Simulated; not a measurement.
Values are calculated unless marked as measured or tabulated.
Bk+, configuration [Rn] 5f8 6d1 7s1 (not the ground configuration). Code: a radial shooting solver on a logarithmic mesh with Libxc functionals. Model: Dirac Kohn-Sham, PBE, spin-unpolarised, spherical densities, point nucleus; open shells are shared between the two j in proportion to 2j + 1. Some entries of the table are withheld. Estimate them.

| orbital | occ. | eigenvalue (Ry) | <r> (bohr) |
|---|---|---|---|
| 1s1/2 | 2 | -9703.377 | (1) |
| 2s1/2 | 2 | -1850.041 | 0.05193 |
| 2p1/2 | 2 | -1786.052 | 0.04175 |
| 2p3/2 | 4 | -1418.374 | 0.05271 |
| 3s1/2 | 2 | -475.3739 | 0.1356 |
| 3p1/2 | 2 | -446.4532 | 0.1270 |
| 3p3/2 | 4 | -360.5439 | 0.1467 |
| 3d3/2 | 4 | -316.0671 | 0.1261 |
| 3d5/2 | 6 | -299.2139 | 0.1317 |
| 4s1/2 | 2 | -125.3784 | 0.2933 |
| 4p1/2 | 2 | -112.1780 | 0.2909 |
| 4p3/2 | 4 | -89.18450 | 0.3288 |
| 4d3/2 | 4 | -68.58732 | 0.3234 |
| 4d5/2 | 6 | -64.44691 | 0.3344 |
| 4f5/2 | 6 | -37.32081 | (2) |
| 4f7/2 | 8 | -36.19427 | (3) |
| 5s1/2 | 2 | -29.06077 | 0.6012 |
| 5p1/2 | 2 | -23.74225 | (4) |
| 5p3/2 | 4 | -17.95504 | (5) |
| 5d3/2 | 4 | -10.23193 | 0.7726 |
| 5d5/2 | 6 | -9.36910 | 0.8001 |
| 6s1/2 | 2 | -4.72003 | (6) |
| 6p1/2 | 2 | -3.14290 | 1.469 |
| 6p3/2 | 4 | -2.20918 | 1.725 |
| 5f5/2 | 3.42857 | -1.08325 | 1.166 |
| 5f7/2 | 4.57143 | -0.96906 | 1.204 |
| 7s1/2 | 1 | -0.73772 | 3.496 |
| 6d3/2 | 0.4 | -0.60494 | 2.712 |
| 6d5/2 | 0.6 | -0.55209 | 2.884 |

Answer. 
(1) 1s1/2 <r> (bohr): 0.01257
(2) 4f5/2 <r> (bohr): 0.3190
(3) 4f7/2 <r> (bohr): 0.3243
(4) 5p1/2 <r> (bohr): 0.6217
(5) 5p3/2 <r> (bohr): 0.7016
(6) 6s1/2 <r> (bohr): 1.319

Timing: the calculation behind this took 0.19 s (wall time) on one thread (processor not recorded).
